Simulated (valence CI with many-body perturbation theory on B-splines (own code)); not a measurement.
**Which ion has this spectrum?**

A relativistic CI+MBPT calculation for an atom or ion with 73 electrons gives these levels (cm⁻¹):

```
   J  Parity       E     g
 5/2    even       0  1.23
 5/2    even  337990  1.33
 7/2    even  368982  1.18
 3/2    even  373519  1.12
11/2    even  377033  1.09
 9/2    even  389473  1.13
 5/2    even  399226  1.12
 7/2    even  410066  1.06
 1/2    even  411202  1.71
 3/2    even  460315  0.81
 5/2    even  703279  1.35
 7/2    even  728811  1.21
11/2    even  733979  1.10
 9/2    even  737281  1.15
```

The energies are calculated, and their last digits are not significant.

Problem. Which is it?
A. Lv43+
B. Mc42+
C. Nh40+
D. Ts44+

Solution. B. Mc42+, ground level (5d3/2^4 5d5/2) J=5/2.

Run time: the run behind this took 4.8 min of wall time on one thread of AMD EPYC 7B13 (Zen 3). The host was shared with other jobs, which can slow a run.
